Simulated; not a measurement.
Results of a calculation; reference values are marked as such.
Kinetic energies: the exact non-interacting value of the Kohn-Sham orbitals and orbital-free approximations, as 100 (|E| - |E exact|)/|E exact|, negative where the magnitude is too small. Species: Rg [Rn] 5f14 6d10 7s1; Be3+ 1s1; Au+ [Xe] 4f14 5d10; No2+ [Rn] 5f14. Code: a radial shooting solver on a logarithmic mesh with Libxc functionals. Model: non-relativistic Kohn-Sham, exchange-only PBE, spin-polarised, spherical densities, point nucleus. Every spin shell is full or empty, so the densities are truly spherical. Functionals are evaluated on that one density, not self-consistently.

functional            Rg     Be3+      Au+     No2+
exact (hartree)  40074.2  7.97457  17864.1  32787.4
Thomas-Fermi       -4.14    -8.43    -4.65    -4.26
LC94               +0.04    +2.18    +0.01    +0.04
APBEK              +0.05    +2.03    +0.04    +0.06
Perdew 92          -0.61    +2.70    -0.69    -0.63
Pearson            -0.74    -2.39    -0.85    -0.76
LKT               +14.08   +62.48   +15.98   +14.53
PG1               +10.94   +55.14   +12.45   +11.30
DePristo-Kress     -0.20    +2.80    -0.21    -0.19
Ernzerhof          -0.45    +6.56    -0.48    -0.45

Time and hardware: 4 timed runs behind this needed 0.13 to 0.79 s of wall time each, on one thread (processor not recorded).
